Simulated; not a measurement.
Calculated with an electronic-structure code (gas phase, PBE0-D4/def2-TZVP geometries, no zero-point term in ΔE). CBS: MP2 limit from def2 TZ/QZ plus the TZ coupled-cluster correction, frozen cores. Functionals use def2-TZVPP. Scalar relativity is left out up to krypton. One conformer a species, not always the lowest.

Reaction (substitution at a C–C bond): `CC(C)CCS` + `[OH][Zn][O][SiH3]` → `C[O][Zn][O][SiH3]` + `CCCCS`

CCSD(T)/CBS gives +73.2 kJ/mol.

(1) Another level gave +79.8 kJ/mol. Which?
A. CAM-B3LYP/def2-TZVPP
B. BLYP/def2-TZVPP
C. r2SCANh/def2-TZVPP
D. MP2/def2-TZVPP

Largest T1 diagnostic among the species: 0.016.

Answers

(1) D. MP2/def2-TZVPP 79.8, r2SCANh 64.7, CAM-B3LYP 56.6, BLYP 47.2 kJ/mol.

The D4 term adds +10.0 kJ/mol with B3LYP and +5.7 kJ/mol with PBE0; it sums over pairs of atoms, weighted by their polarisabilities, and B3LYP, whose exchange is more repulsive, gets the larger term. Leaving LDA and LC-ωPBE aside and taking each functional with its dispersion term where it has one, the values, not all of them listed here, spread over 9.9 kJ/mol, from BLYP-D4 to PBE-QIDH. LDA lies +15.0 kJ/mol from PBE without D4. At CCSD(T), def2-SVP lies −19.2 kJ/mol from the extrapolated value and def2-TZVPP −2.1 kJ/mol.

B3LYP here is the variant with VWN-RPA as its local correlation; programs differ in this.

CCSD(T)/CBS has its own doubt, a few kJ/mol, so smaller differences from it don't rank the levels.

Wall-clock times of runs on species here (8 to 18 atoms): LC-wPBE/def2-TZVPP single point (3 runs), 1.6 to 11 s each on 2 to 4 threads, plus one NVIDIA H100 GPU for 2 of the runs; CCSD(T)/def2-TZVPP single point (2 runs), 13 s to 18 min each on 2 to 4 threads, plus one NVIDIA H100 GPU for one of the runs. They ran on various AMD EPYC and Arm Neoverse processors. The hosts and some GPUs were shared, so the times are rough. The program was a development build.
